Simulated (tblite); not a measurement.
Parent: `[CH3:1][O:2][C:3](=[S:4])[O:5][SiH3:6]` with C1–O2–C3–S4 0°, O2–C3–O5–Si6 -179°, C2H6O2SSi.

Computed geometry: GFN2-xTB, gas phase. One conformer each, not checked by frequencies here.

| coordinate of the parent | value |
| --- | --- |
| C1–O2 | 1.416 Å |
| O2–C3 | 1.325 Å |
| C3=S4 | 1.631 Å |
| C3–O5 | 1.304 Å |
| O5–Si6 | 1.664 Å |
| C1–O2–C3 | 117.8° |
| O2–C3–S4 | 124.5° |
| O2–C3–O5 | 112.2° |
| S4–C3–O5 | 123.3° |
| C3–O5–Si6 | 125.6° |

Question: How does the shared frame change in `[CH3:1][O:2][CH2:3][O:4][C:5](=[S:6])[O:7][SiH3:8]` with C1–O2–C3–O4 -72°, O2–C3–O4–C5 -179°, C3–O4–C5–S6 -1°, O4–C5–O7–Si8 -2°, C3H8O3SSi? Atoms pair as C1 = C3, O2 = O4, C3 = C5, S4 = S6, O5 = O7, Si6 = Si8 (parent first).

Answer: 
| parent | relative | value in the relative | change |
| --- | --- | --- | --- |
| C1–O2 | C3–O4 | 1.433 Å | +0.017 |
| O2–C3 | O4–C5 | 1.334 Å | +0.009 |
| C3=S4 | C5=S6 | 1.624 Å | -0.007 |
| C3–O5 | C5–O7 | 1.301 Å | -0.003 |
| O5–Si6 | O7–Si8 | 1.666 Å | +0.002 |
| C1–O2–C3 | C3–O4–C5 | 118.4° | +0.6 |
| O2–C3–S4 | O4–C5–S6 | 124.4° | -0.1 |
| O2–C3–O5 | O4–C5–O7 | 113.0° | +0.8 |
| S4–C3–O5 | S6–C5–O7 | 122.6° | -0.7 |
| C3–O5–Si6 | C5–O7–Si8 | 125.5° | -0.1 |

Of the parent's bonds, C1–O2 changes most (+0.017 Å). Bonds of the relative outside the shared frame: C1–O2 1.418, O2–C3 1.365 Å.

Question: How does the shared frame change in `[CH3:1][CH2:2][CH2:3][CH2:4][O:5][C:6](=[S:7])[O:8][SiH3:9]` with C1–C2–C3–C4 180°, C2–C3–C4–O5 180°, C3–C4–O5–C6 180°, C4–O5–C6–S7 0°, O5–C6–O8–Si9 0°, C5H12O2SSi? Atoms pair as C1 = C4, O2 = O5, C3 = C6, S4 = S7, O5 = O8, Si6 = Si9 (parent first).

Answer: 
```tsv
parent	relative	value in the relative	change
C1–O2	C4–O5	1.425 Å	+0.009
O2–C3	O5–C6	1.331 Å	+0.006
C3=S4	C6=S7	1.625 Å	-0.006
C3–O5	C6–O8	1.305 Å	+0.001
O5–Si6	O8–Si9	1.663 Å	-0.001
C1–O2–C3	C4–O5–C6	118.3°	+0.5
O2–C3–S4	O5–C6–S7	124.7°	+0.2
O2–C3–O5	O5–C6–O8	112.9°	+0.7
S4–C3–O5	S7–C6–O8	122.4°	-0.9
C3–O5–Si6	C6–O8–Si9	125.2°	-0.4
```

Of the parent's bonds, C1–O2 changes most (+0.009 Å). Bonds of the relative outside the shared frame: C1–C2 1.524, C2–C3 1.527, C3–C4 1.521 Å.

Question: How does the shared frame change in `[SiH3:1][O:2][C:3](=[S:4])[O:5][CH2:6][CH:7]1[CH2:8][CH2:9]1` with Si1–O2–C3–S4 179°, O2–C3–O5–C6 179°, C3–O5–C6–C7 180°, O5–C6–C7–C8 83°, C5H10O2SSi? Atoms pair as C1 = C6, O2 = O5, C3 = C3, S4 = S4, O5 = O2, Si6 = Si1 (parent first).

Answer: 
```csv
parent,relative,value in the relative,change
C1–O2,C6–O5,1.428 Å,+0.012
O2–C3,O5–C3,1.330 Å,+0.005
C3=S4,C3=S4,1.625 Å,-0.006
C3–O5,C3–O2,1.305 Å,+0.001
O5–Si6,O2–Si1,1.663 Å,-0.001
C1–O2–C3,C6–O5–C3,118.3°,+0.5
O2–C3–S4,O5–C3–S4,124.8°,+0.3
O2–C3–O5,O5–C3–O2,112.9°,+0.7
S4–C3–O5,S4–C3–O2,122.4°,-0.9
C3–O5–Si6,C3–O2–Si1,125.1°,-0.5
```

Of the parent's bonds, C1–O2 changes most (+0.012 Å). Bonds of the relative outside the shared frame: C6–C7 1.504, C7–C8 1.500, C8–C9 1.496, C7–C9 1.499 Å.

Question: How does the shared frame change in `[CH3:1][S:2][CH2:3][O:4][C:5](=[S:6])[O:7][SiH3:8]` with C1–S2–C3–O4 -69°, S2–C3–O4–C5 180°, C3–O4–C5–S6 -1°, O4–C5–O7–Si8 0°, C3H8O2S2Si? Atoms pair as C1 = C3, O2 = O4, C3 = C5, S4 = S6, O5 = O7, Si6 = Si8 (parent first).

Answer: 
```json
{"parent": "C1–O2", "relative": "C3–O4", "value in the relative": "1.416 Å", "change": "0.000"}
{"parent": "O2–C3", "relative": "O4–C5", "value in the relative": "1.338 Å", "change": "+0.013"}
{"parent": "C3=S4", "relative": "C5=S6", "value in the relative": "1.624 Å", "change": "-0.007"}
{"parent": "C3–O5", "relative": "C5–O7", "value in the relative": "1.301 Å", "change": "-0.003"}
{"parent": "O5–Si6", "relative": "O7–Si8", "value in the relative": "1.668 Å", "change": "+0.004"}
{"parent": "C1–O2–C3", "relative": "C3–O4–C5", "value in the relative": "118.2°", "change": "+0.4"}
{"parent": "O2–C3–S4", "relative": "O4–C5–S6", "value in the relative": "124.0°", "change": "-0.5"}
{"parent": "O2–C3–O5", "relative": "O4–C5–O7", "value in the relative": "112.7°", "change": "+0.5"}
{"parent": "S4–C3–O5", "relative": "S6–C5–O7", "value in the relative": "123.3°", "change": "0.0"}
{"parent": "C3–O5–Si6", "relative": "C5–O7–Si8", "value in the relative": "125.3°", "change": "-0.3"}
```

Of the parent's bonds, O2–C3 changes most (+0.013 Å). Bonds of the relative outside the shared frame: C1–S2 1.816, S2–C3 1.801 Å.

Question: How does the shared frame change in `[CH2:1]=[CH:2][CH2:3][O:4][C:5](=[S:6])[O:7][SiH3:8]` with C1–C2–C3–O4 -133°, C2–C3–O4–C5 -175°, C3–O4–C5–S6 1°, O4–C5–O7–Si8 -1°, C4H8O2SSi? Atoms pair as C1 = C3, O2 = O4, C3 = C5, S4 = S6, O5 = O7, Si6 = Si8 (parent first).

Answer: 
| parent | relative | value in the relative | change |
| --- | --- | --- | --- |
| C1–O2 | C3–O4 | 1.426 Å | +0.010 |
| O2–C3 | O4–C5 | 1.331 Å | +0.006 |
| C3=S4 | C5=S6 | 1.625 Å | -0.006 |
| C3–O5 | C5–O7 | 1.305 Å | +0.001 |
| O5–Si6 | O7–Si8 | 1.664 Å | 0.000 |
| C1–O2–C3 | C3–O4–C5 | 118.6° | +0.8 |
| O2–C3–S4 | O4–C5–S6 | 124.7° | +0.2 |
| O2–C3–O5 | O4–C5–O7 | 112.7° | +0.5 |
| S4–C3–O5 | S6–C5–O7 | 122.6° | -0.7 |
| C3–O5–Si6 | C5–O7–Si8 | 124.8° | -0.8 |

Of the parent's bonds, C1–O2 changes most (+0.010 Å). Bonds of the relative outside the shared frame: C1=C2 1.319, C2–C3 1.495 Å.

Timing: 6 timed runs behind this (GFN2-xTB geometry optimisation; inputs of 12 to 21 atoms) took 0.28 to 1 s of wall time each (median 0.56 s), on one thread of Arm Neoverse N1 or Arm Neoverse V2. The hosts were shared with other jobs.
